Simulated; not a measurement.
Q: No+, 101 electrons, occupied as [Rn] 5f14 6d1 (not the ground configuration). All-electron calculation, scalar-relativistic Kohn-Sham, r2SCAN, spin-polarised, spherical densities, finite nucleus; open shells are filled with parallel spins first (spin-orbit coupling, left out, can overturn this in heavy ions); meta-GGA in the generalised Kohn-Sham scheme; Fermi nuclear charge, rms radius 5.9 fm (estimated from 0.836 A^(1/3) + 0.57 fm). Program: a radial shooting solver on a logarithmic mesh with Libxc functionals. Some entries of the table are withheld. Estimate them.

| orbital | occ. | eigenvalue (eV) | <1/r> (bohr^-1) |
|---|---|---|---|
| 1s down | 1 | -150101.5 | 149.8 |
| 1s up | 1 | -150101.5 | 149.8 |
| 2s up | 1 | -29289.10 | 35.42 |
| 2s down | 1 | -29289.08 | 35.42 |
| 2p up | 3 | -23312.96 | 27.63 |
| 2p down | 3 | -23312.95 | 27.63 |
| 3s down | 1 | -7648.728 | 12.90 |
| 3s up | 1 | -7648.717 | 12.90 |
| 3p down | 3 | -6023.321 | 10.76 |
| 3p up | 3 | -6023.310 | 10.76 |
| 3d down | 5 | -4830.528 | 9.830 |
| 3d up | 5 | -4830.526 | 9.830 |
| 4s up | 1 | -2071.054 | 5.650 |
| 4s down | 1 | -2071.052 | 5.650 |
| 4p up | 3 | -1541.268 | 4.821 |
| 4p down | 3 | -1541.268 | 4.821 |
| 4d up | 5 | -1084.345 | 4.341 |
| 4d down | 5 | -1084.343 | 4.341 |
| 4f down | 7 | -628.9627 | 3.995 |
| 4f up | 7 | -628.9606 | 3.995 |
| 5s down | 1 | -483.5396 | 2.611 |
| 5s up | 1 | -483.5376 | 2.611 |
| 5p down | 3 | -313.8530 | 2.209 |
| 5p up | 3 | -313.8381 | 2.209 |
| 5d down | 5 | -155.6941 | 1.861 |
| 5d up | 5 | -155.6687 | 1.861 |
| 6s up | 1 | -71.2740 | (1) |
| 6s down | 1 | -71.1931 | (2) |
| 6p up | 3 | -32.8980 | 0.8255 |
| 6p down | 3 | -32.5670 | 0.8307 |
| 5f up | 7 | -12.1679 | (3) |
| 5f down | 7 | -12.0886 | (4) |
| 6d up | 1 | (5) | 0.4104 |
| 6d down | 0 | (6) | 0.4223 |

A: 
(1) 6s up <1/r> (bohr^-1): 1.099
(2) 6s down <1/r> (bohr^-1): 1.101
(3) 5f up <1/r> (bohr^-1): 1.280
(4) 5f down <1/r> (bohr^-1): 1.287
(5) 6d up eigenvalue (eV): -5.6199
(6) 6d down eigenvalue (eV): -4.6449

Run time: the calculation behind this needed 0.48 s (wall time) on one thread (processor not recorded).
